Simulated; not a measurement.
`CS[SiH](O)S` + `C[SiH2]S[SiH3]` → `O[SiH]([SiH3])S` + `C[SiH2]SSC`  (redistribution)

Calculated with an electronic-structure code (gas phase, PBE0-D4/def2-TZVP geometries, no zero-point term in ΔE). CCSD(T)/CBS adds triple-zeta CCSD(T) − MP2 to the extrapolated MP2 energy (def2 sets, frozen cores). Functionals use def2-TZVPP. B3LYP here is the variant with VWN-RPA as its local correlation; programs differ in this. Each species was taken in one conformer, which may not be the lowest.

| level | ΔE (kcal/mol) | difference from CCSD(T)/CBS |
| --- | --- | --- |
| PBE-D4 | 33.0 | -4.9 |
| B3LYP-D4 | 35.3 | -2.6 |
| ωB97X-V | 37.1 | -0.8 |
| ωB97M-V | 38.2 | 0.3 |
| PBE | 33.0 | -4.9 |
| PBE0 | 35.7 | -2.2 |
| HF/def2-TZVPP | 40.6 | 2.7 |
| CCSD/def2-TZVPP | 38.6 | 0.7 |
| CCSD(T)/def2-TZVPP | 38.2 | 0.3 |
| SCS-MP2/def2-QZVPP | 39.8 | 1.9 |
| CCSD(T)/CBS | 37.9 | 0 |

Largest T1 diagnostic among the species: 0.012.

From PBE to PBE0 (25 % exact exchange), in def2-TZVPP and without D4, ΔE moves by +2.6 kcal/mol.

CCSD(T)/CBS has its own doubt, a few kJ/mol and more with outer-core shells, so smaller differences from it don't rank the levels.

Wall-clock times of runs on species here: CCSD(T)/def2-TZVPP single point (4 runs), 12 s to 4.3 min each. They ran on 2 to 4 threads of various AMD EPYC and Arm Neoverse processors, plus one NVIDIA H100 GPU for one of the runs. Shared hosts and GPUs; development build.
